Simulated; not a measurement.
`CC(C)[O][InH][NH2]` + `[NH2][Hf]([Cl])([Cl])[Cl]` → `CC(C)[NH][Hf]([Cl])([Cl])[Cl]` + `[NH2][InH][OH]`  (substitution at a C–O bond)

Computed with an electronic-structure code on PBE0-D4/def2-TZVP structures; ΔE is electronic, products minus reactants. CBS: MP2 limit from def2 TZ/QZ plus the TZ coupled-cluster correction, frozen cores. def2 core potentials past Kr. For Hf, In outer-core shells are correlated without core-valence functions, which leaves a few kJ/mol of doubt a bond. Each species was taken in one conformer, which may not be the lowest.

`CC(C)[O][InH][NH2]`:

Z-matrix (Å, degrees):
```
C
C 1 1.520
H 1 1.093 2 111.6
H 1 1.095 2 110.9 3 120.0
H 1 1.093 2 109.9 3 -120.5
C 2 1.517 1 111.4 3 57.9
O 2 1.406 1 110.9 3 178.3
H 2 1.104 1 107.9 3 -60.3
H 6 1.093 2 111.3 1 -59.3
H 6 1.092 2 110.3 1 -180.0
H 6 1.093 2 109.8 1 61.0
In 7 1.989 2 123.3 1 74.1
N 12 2.002 7 107.2 2 -168.1
H 12 1.700 7 121.9 2 8.7
H 13 1.007 12 120.9 7 -157.4
H 13 1.009 12 117.5 7 -16.8
```

`[NH2][Hf]([Cl])([Cl])[Cl]`:

Z-matrix (Å, degrees):
```
Hf
Cl 1 2.336
Cl 1 2.338 2 114.1
N 1 1.995 2 106.7 3 118.5
Cl 1 2.343 2 110.4 3 -123.2
H 4 1.011 1 125.6 2 -160.4
H 4 1.011 1 125.1 2 20.8
```

`CC(C)[NH][Hf]([Cl])([Cl])[Cl]`:

Z-matrix (Å, degrees):
```
Hf
Cl 1 2.337
N 1 1.992 2 104.6
Cl 1 2.348 2 111.7 3 -118.4
Cl 1 2.348 2 111.7 3 118.3
C 1 3.177 2 124.1 3 0.7
H 1 2.599 2 84.0 3 0.3
C 6 1.520 1 122.2 2 69.9
C 6 1.518 1 82.8 2 -179.3
H 6 1.099 1 119.9 2 -72.7
H 8 1.093 6 111.2 1 -85.2
H 8 1.093 6 110.7 1 154.9
H 8 1.093 6 110.3 1 34.8
H 9 1.095 6 110.8 1 -61.6
H 9 1.094 6 111.4 1 59.9
H 9 1.091 6 110.6 1 179.4
```

`[NH2][InH][OH]`:

Cartesian coordinates in Å:
```
N -1.200 0.514 0.767
In 0.055 -0.520 -0.401
O 1.886 0.197 -0.093
H -0.882 1.400 1.129
H -2.185 0.551 0.562
H -0.247 -1.861 -1.404
H 2.572 -0.283 -0.560
```

| species | HF/def2-TZVPP energy (Eh) |
| --- | --- |
| `CC(C)[O][InH][NH2]` | -438.05615 |
| `[NH2][Hf]([Cl])([Cl])[Cl]` | -1481.97092 |
| `CC(C)[NH][Hf]([Cl])([Cl])[Cl]` | -1599.10796 |
| `[NH2][InH][OH]` | -320.92032 |

Problem. Work out ΔE.

Solution. ΔE = (-1599.10796) + (-320.92032) − (-438.05615) − (-1481.97092) = -0.00121 Eh = -3.2 kJ/mol. CCSD(T)/CBS gives -22.2 kJ/mol.

Largest T1 diagnostic among the species: 0.016.

From BLYP to BHLYP (50 % exact exchange), in def2-TZVPP and without D4, ΔE moves by −3.3 kJ/mol. The D4 term adds −7.7 kJ/mol with B3LYP and −4.7 kJ/mol with PBE0; it sums over pairs of atoms, weighted by their polarisabilities, and B3LYP, whose exchange is more repulsive, gets the larger term. In def2-TZVPP, CCSD(T) changes the Hartree–Fock value by −20.9 kJ/mol (the triples alone add −2.7 kJ/mol) and MP2 changes it by −28.1 kJ/mol.

B3LYP here is the variant with VWN-RPA as its local correlation; programs differ in this.

Wall times of runs on species here (7 to 16 atoms): PBE0-D4/def2-TZVPP single point (4 runs), 1.7 to 10 s each on 2 to 5 threads, plus one NVIDIA H100 GPU for 2 of the runs; CCSD(T)/def2-TZVPP single point (4 runs), 2.1 s to 3.5 min each on 2 to 5 threads, plus one NVIDIA H100 GPU for 3 of the runs; PBE0-D4/def2-TZVP relaxation (4 runs), 20 to 56 s each on 2 to 5 threads, plus one NVIDIA H100 GPU for 2 of the runs; PBE0-D4/def2-TZVP vibrational analysis (4 runs), 55 s to 3.8 min each on 2 to 5 threads, plus one NVIDIA H100 GPU for 2 of the runs. They ran on AMD EPYC 7R13 or Arm Neoverse V1. The hosts and some GPUs were shared, so the times are rough. The program was a development build.
